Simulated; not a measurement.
Program: an electronic-structure code. Geometries: PBE0-D4/def2-TZVP. ΔE: electronic, gas phase. CCSD(T)/CBS is the MP2 limit (def2-TZVPP, def2-QZVPP) plus CCSD(T) − MP2 in def2-TZVPP, frozen cores. Functionals use def2-TZVPP. B3LYP here is the variant with VWN-RPA as its local correlation; programs differ in this. HSE06 is defined as in plane-wave codes. For Se outer-core shells are correlated without core-valence functions, which leaves a few kJ/mol of doubt a bond. Scalar relativity is left out up to krypton. Each species was taken in one conformer, which may not be the lowest.

Consider the ligand exchange at the Se–B bond: `CB(C)[SeH]` + `OPO` → `OP(O)[SeH]` + `CBC`.

```csv
level,ΔE (kJ/mol),difference from CCSD(T)/CBS
LDA (SPW92),54.1,-8.8
PBE-D4,50.5,-12.4
revPBE-D4,49.9,-13.0
BLYP-D4,46.2,-16.7
r2SCAN-D4,50.8,-12.1
B97M-V,54.6,-8.3
PBE0-D4,56.0,-6.9
B3LYP-D4,51.4,-11.5
r2SCANh-D4,52.7,-10.2
BHLYP-D4,56.8,-6.1
CAM-B3LYP-D4,57.3,-5.6
ωB97X-V,60.4,-2.5
B2PLYP,57.9,-5.0
PBE-QIDH,64.1,1.2
PBE,50.1,-12.8
revPBE,48.9,-14.0
BLYP,45.6,-17.3
r2SCAN,50.5,-12.4
PBE0,55.6,-7.3
B3LYP,50.9,-12.0
r2SCANh,52.5,-10.4
r2SCAN0,55.2,-7.7
HSE06,55.2,-7.7
BHLYP,56.9,-6.0
CAM-B3LYP,56.8,-6.1
LC-ωPBE,64.2,1.3
RPA@PBE/def2-TZVPP,72.3,9.4
HF/def2-SVP,73.5,10.6
MP2/def2-SVP,79.4,16.5
CCSD(T)/def2-SVP,79.9,17.0
MP2/def2-TZVPP,69.8,6.9
SCS-MP2/def2-TZVPP,68.4,5.5
CCSD/def2-TZVPP,70.1,7.2
CCSD(T)/def2-TZVPP,69.4,6.5
HF/def2-QZVPP,59.9,-3.0
MP2/def2-QZVPP,65.6,2.7
SCS-MP2/def2-QZVPP,64.7,1.8
HF/CBS(def2),59.7,-3.2
MP2/CBS(def2),63.3,0.4
CCSD/CBS(def2),63.6,0.7
CCSD(T)/CBS,62.9,0
```

Largest T1 diagnostic among the species: 0.013.

From BLYP to BHLYP (50 % exact exchange), in def2-TZVPP and without D4, ΔE moves by +11.3 kJ/mol. Leaving LDA and LC-ωPBE aside and taking each functional with its dispersion term where it has one, the values spread over 17.9 kJ/mol, from BLYP-D4 to PBE-QIDH. LDA lies +4.0 kJ/mol from PBE without D4.

CCSD(T)/CBS has its own doubt, a few kJ/mol and more with outer-core shells, so smaller differences from it don't rank the levels.

Wall times of runs on species here (6 to 11 atoms): revPBE-D4/def2-TZVPP single point (4 runs), 0.95 to 2.7 s each; LC-wPBE/def2-TZVPP single point (3 runs), 1.1 to 2.1 s each; CAM-B3LYP-D4/def2-TZVPP single point (4 runs), 1.4 to 3.5 s each; B3LYP-D4/def2-TZVPP single point (4 runs), 1.5 to 4.4 s each; MP2/def2-QZVPP single point (4 runs), 6 to 23 s each; PBE0-D4/def2-TZVP vibrational analysis (4 runs), 31 s to 1.9 min each. They ran on 2 to 4 threads of various AMD EPYC, Arm Neoverse and Intel Xeon processors (where recorded). Some hosts were shared, so the times are rough. The program was a development build.
